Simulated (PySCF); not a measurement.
Compound: C5H4F3OPS.
Cartesian coordinates in Å at the GFN2-xTB level; atoms count from 1:
```
atom  x, y, z in Å
C1    -2.7615    0.9802    0.1123
O2    -2.2954   -0.2829   -0.2974
C3    -0.9566   -0.4588   -0.2572
C4    -0.4300   -1.6599   -0.6383
S5     1.2651   -1.8386   -0.5732
C6     1.5345   -0.2404    0.0090
C7     2.9246    0.2007    0.2712
F8     3.5571   -0.5417    1.1996
F9     2.9496    1.4670    0.7174
F10    3.7132    0.1662   -0.8196
P11    0.1977    0.8017    0.2733
H12   -2.4847    1.1837    1.1532
H13   -3.8452    0.9494    0.0192
H14   -2.3573    1.7757   -0.5246
H15   -1.0156   -2.4943   -0.9763
```

Probes without a nucleus sit at each ring's centroid and 1 Å off its mean plane on both sides; NICS is minus the shielding there, NICSzz its component along the normal. Level: GIAO PBE0/pcSseg-1 (PySCF, non-relativistic, gas phase) on the GFN2-xTB geometry, one conformer.

Ring bond lengths (Å), with Mayer bond orders in brackets: C3–C4 1.366 (1.53), C4–S5 1.706 (1.18), S5–C6 1.722 (1.15), C6–P11 1.715 (1.39), P11–C3 1.790 (1.08).

Task: Give the NICS values of each ring in ppm.

Result: 
| ring | type | NICS(0) | NICS(1), two faces | NICS(1)zz, two faces | rms pucker (Å) | centre to ring atoms, mean (Å) |
| --- | --- | --- | --- | --- | --- | --- |
| C3–C4–S5–C6–P11 | 5-membered ring with P and S; formal bonds all aromatic | -12.2 | -11.2 / -11.2 | -23.8 / -23.8 | 0.00 | 1.40 |

Task: What can be read from them?

Result: 
- C3–C4–S5–C6–P11: mean NICS(1)zz -23.8 ppm, shielded.

Task: How equal are the bonds by HOMA? HOMA = 1 − mean of α(R − Ropt)² over the ring bonds, with Krygowski's 1993 parameters (CC: Ropt 1.388 Å, α 257.7 Å⁻²; CP: Ropt 1.698 Å, α 118.91 Å⁻²; CS: Ropt 1.677 Å, α 94.09 Å⁻²).

Result: 
- C3–C4–S5–C6–P11: HOMA 0.71; the largest term is that of P11–C3, α(R − Ropt)² = 1.00.

Task: How shielded are the nuclei of the rings and their hydrogens (means over atoms taken as equivalent)?

Result: 
```tsv
atoms	environment	σ isotropic (ppm)	principal values of the symmetric part, first atom (ppm)
C3	aromatic carbon bearing oxygen	-5.4	-75.5, -8.1, 67.2
C4	aromatic CH next to a ring sulfur	60.3	-17.1, 65.5, 132.7
S5	thiophene-type sulfur	209.3	3.8, 236.8, 387.4
C6	substituted aromatic carbon	13.9	-112.4, 31.2, 122.9
P11	phosphorus bonded to 2 C	118.1	-185.2, 112.7, 426.6
H15	aromatic hydrogen	24.13	19.9, 26.1, 26.4
```

Time: 48 s wall; peak memory 1.0 GiB. Hardware: an Arm Neoverse V1 with one thread, on a shared host. This is the whole shielding run at PBE0/pcSseg-1, SCF included.
